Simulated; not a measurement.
Reactions of Ge2H6S, SMILES `[GeH3][S][GeH3]`.

Program: an electronic-structure code. Geometries: PBE0-D4/def2-TZVP. ΔE: electronic, gas phase. CBS: MP2 limit from def2 TZ/QZ plus the TZ coupled-cluster correction, frozen cores. This one scheme is used for every species. DFT in def2-TZVPP. B3LYP here is the variant with VWN-RPA as its local correlation; programs differ in this. No spin–orbit coupling; open shells (•) take unrestricted orbitals. For Ge outer-core shells are correlated without core-valence functions, which leaves a few kJ/mol of doubt a bond. Scalar relativity is left out up to krypton. One conformer a species, not always the lowest.

| reaction | MP2/CBS(def2) (kJ/mol) | B3LYP-D4 (kJ/mol) | PBE-D4 (kJ/mol) | CCSD(T)/CBS(def2) (kJ/mol) |
| --- | --- | --- | --- | --- |
| `[GeH3][S][GeH3]` + `CN[SiH2]O` → `C[N]([GeH3])[SiH2]O` + `[SH][GeH3]` | 43 | 43 | 48 | 41 |
| `[GeH3][S][GeH3]` + `O[SiH](Cl)Cl` → `Cl[SiH](Cl)[O][GeH3]` + `[SH][GeH3]` | 13 | 5 | 17 | 9 |
| `[GeH3][S][GeH3]` + `C[SiH2]O` → `C[SiH2][O][GeH3]` + `[SH][GeH3]` | 19 | 10 | 22 | 14 |
| `[GeH3][S][GeH3]` → `[GeH3]`• + `[S][GeH3]`• | 373 | 325 | 338 | 352 |
| `[GeH3][S][GeH3]` + `NB(O)Cl` → `NB(Cl)[O][GeH3]` + `[SH][GeH3]` | 39 | 31 | 42 | 34 |
| `[GeH3][S][GeH3]` + `[SiH3]N[SiH3]` → `[SiH3][N]([SiH3])[GeH3]` + `[SH][GeH3]` | 38 | 39 | 43 | 36 |
| `[GeH3][S][GeH3]` + `CN([SiH2]O)[SiH](O)F` → `C[N]([GeH3])[SiH](O)F` + `O[SiH2][S][GeH3]` | 37 | 42 | 36 | 38 |

Largest T1 diagnostic: 0.013, for `[S][GeH3]`•.

Wall times of runs on species here (4 to 15 atoms): PBE-D4/def2-TZVPP single point (17 runs), 0.7 to 11 s each on 2 to 4 threads, plus one NVIDIA H100 GPU for 3 of the runs; PBE0-D4/def2-TZVP vibrational analysis (12 runs), 6.5 s to 4 min each on 2 to 4 threads. They ran on various AMD EPYC and Arm Neoverse processors (where recorded). Some hosts and some GPUs were shared with other jobs. The program was a development build.
